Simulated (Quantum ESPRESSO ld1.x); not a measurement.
Results of a calculation; reference values are marked as such.
All-electron atom: Md20+ in [Hg] 5f1.

Code: ld1.x of Quantum ESPRESSO 7.5. Model: Dirac Kohn-Sham, relativistic LDA (MacDonald-Vosko exchange, VWN5 correlation), spin-unpolarised, spherical densities, point nucleus; open shells fill j = l - 1/2 first.

Energy parts (hartree):
part                     energy
total                 -35612.72
kinetic                46343.67
electron-nucleus      -93214.35
Hartree                11695.42
exchange-correlation    -437.46

Orbitals (lengths in bohr, moments of r in powers of bohr):
| orbital | occ. | eigenvalue (hartree) | <r> | <r^4> |
|---|---|---|---|---|
| 1s1/2 | 2 | -5346.0050 | 0.01184 | 1.185e-07 |
| 2s1/2 | 2 | -1050.0534 | 0.04879 | 0.00001527 |
| 2p1/2 | 2 | -1015.3431 | 0.03899 | 8.495e-06 |
| 2p3/2 | 4 | -792.5999 | 0.05048 | 0.00001905 |
| 3s1/2 | 2 | -285.4717 | 0.1277 | 0.0005415 |
| 3p1/2 | 2 | -269.8857 | 0.1193 | 0.0004518 |
| 3p3/2 | 4 | -217.2027 | 0.1398 | 0.0008105 |
| 3d3/2 | 4 | -193.8374 | 0.1198 | 0.0004988 |
| 3d5/2 | 6 | -183.7464 | 0.1257 | 0.0005853 |
| 4s1/2 | 2 | -88.6507 | 0.2747 | 0.01043 |
| 4p1/2 | 2 | -81.4734 | 0.2716 | 0.01037 |
| 4p3/2 | 4 | -67.0098 | 0.3104 | 0.01735 |
| 4d3/2 | 4 | -55.9951 | 0.3032 | 0.01708 |
| 4d5/2 | 6 | -53.4239 | 0.3142 | 0.01953 |
| 4f5/2 | 6 | -38.8715 | 0.2952 | 0.01748 |
| 4f7/2 | 8 | -38.1444 | 0.3003 | 0.01860 |
| 5s1/2 | 2 | -32.7345 | 0.5476 | 0.1547 |
| 5p1/2 | 2 | -29.7070 | 0.5609 | 0.1736 |
| 5p3/2 | 4 | -25.6569 | 0.6316 | 0.2761 |
| 5d3/2 | 4 | -21.1824 | 0.6682 | 0.3595 |
| 5d5/2 | 6 | -20.5242 | 0.6882 | 0.4028 |
| 5f5/2 | 1 | -15.1636 | 0.7669 | 0.6625 |
| 5f7/2 | 0 | -15.0129 | 0.7762 | 0.6926 |
| 6s1/2 | 2 | -15.8916 | 1.006 | 1.671 |

The highest occupied level is 5f5/2 at -412.62 eV. For comparison, the ionisation energy in NIST's Atomic Spectra Database is 438 eV (theoretical). In exact Kohn-Sham theory the highest level is minus the ionisation energy, but local and semilocal functionals leave it too shallow, through self-interaction and a potential that decays too fast; potentials with the right tail come closer. Summed over all electrons, <r^2> = 14.97 bohr^2, which gives a Langevin (diamagnetic) susceptibility term of -11.9 x 10^-6 cm^3/mol. The density falls to 0.001 e/bohr^3 at r = 1.94 bohr.

Beside tabulated values, note that spin-unpolarised runs miss the spin-polarisation part of the exchange energy of open shells.

Timing: the run behind this took 0.88 s on one thread of Intel Xeon at 2.6 GHz. The host was shared with other jobs, which can slow a run.
